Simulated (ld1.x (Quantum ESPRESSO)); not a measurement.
# Transferability test, PAW potential for neptunium

- Element: Np (Z = 93)
- Generator: ld1.x (Quantum ESPRESSO) 7.5
- Type: PAW
- Functional: LDA (PZ)
- Relativity: scalar-relativistic
- Frozen core: [Xe] 4f14
- Valence charge: 25
- Reference configuration: 5d10 5f4 6s2 6p6 6d0 7s0 7p0 (charge +3)
- Partial waves: 6s (bound): rcut 1.80, rcutus 1.95 bohr; 7s (bound, empty): rcut 1.80, rcutus 1.95 bohr; 6p (bound): rcut 3.00, rcutus 3.20 bohr; 7p (bound, empty): rcut 3.00, rcutus 3.20 bohr; 5d (bound): rcut 1.10, rcutus 1.30 bohr; 6d (bound, empty): rcut 1.10, rcutus 1.30 bohr; 5f (bound): rcut 1.35, rcutus 1.65 bohr; 5f channel at -1.25 Ry: rcut 1.35, rcutus 1.65 bohr
- Local potential: all-electron potential smoothed inside 1.05 bohr (lloc = -2)
- Core correction: Bessel-smoothed model core inside 1.10 bohr
- Augmentation charge: BESSEL, radius 0.95 bohr

Energies are relative to the spin-unpolarised reference configuration 5d10 5f4 6s2 6p6 6d0 7s0 7p0; without spin polarisation the order of configurations can differ from experiment. Not all tests gave a result: test run stopped at test 7 of 9 (negative rho). The frozen-core shift is the all-electron ΔE with the core orbitals held at their reference shape minus the fully relaxed ΔE.

```json
{"valence configuration": "5d10 5f4 6s2 6p6 6d1 7s2 7p0", "charge": "0", "ΔE all-electron (eV)": "-38.180", "error AE − PS (meV)": "+44", "frozen-core shift (meV)": "-16"}
{"valence configuration": "5d10 5f4 6s2 6p6 6d1 7s1 7p0", "charge": "+1", "ΔE all-electron (eV)": "-31.132", "error AE − PS (meV)": "+35", "frozen-core shift (meV)": "-12"}
{"valence configuration": "5d10 5f4 6s2 6p6 6d1 7s0 7p0", "charge": "+2", "ΔE all-electron (eV)": "-18.575", "error AE − PS (meV)": "+19", "frozen-core shift (meV)": "-5.6"}
{"valence configuration": "5d10 5f4 6s2 6p6 6d2 7s0 7p0", "charge": "+1", "ΔE all-electron (eV)": "-29.426", "error AE − PS (meV)": "+51", "frozen-core shift (meV)": "-9.2"}
{"valence configuration": "5d10 5f3 6s2 6p6 6d0 7s0 7p0", "charge": "+4", "ΔE all-electron (eV)": "34.449", "error AE − PS (meV)": "+180", "frozen-core shift (meV)": "-52"}
{"valence configuration": "5d10 5f3 6s2 6p6 6d2 7s1 7p0", "charge": "+1", "ΔE all-electron (eV)": "-27.429", "error AE − PS (meV)": "+113", "frozen-core shift (meV)": "-68"}
```

Levels in the configuration 5d10 5f4 6s2 6p6 6d1 7s2 7p0:

| level | all-electron (eV) | pseudo (eV) |
| --- | --- | --- |
| 5d | -104.673 | -104.768 |
| 5f | -4.409 | -4.492 |
| 6s | -50.181 | -50.250 |
| 6p | -24.126 | -24.100 |
| 6d | -2.420 | -2.437 |
| 7s | -4.479 | -4.482 |

A variational frozen-core shift is positive and of second order in the change. This column holds negative values, so the frozen-core run of ld1.x carries numerical noise or an error of first order here, and the column gives no more than the rough size of the effect.

Note: ghost states, extra bound levels that the all-electron valence spectrum of the same l lacks: s at -156.6 eV, p at -35.7 eV. A true bound ghost makes a file unfit for plane-wave use.

Run time: the run behind this took 4.9 s of wall time on one thread (processor not recorded).
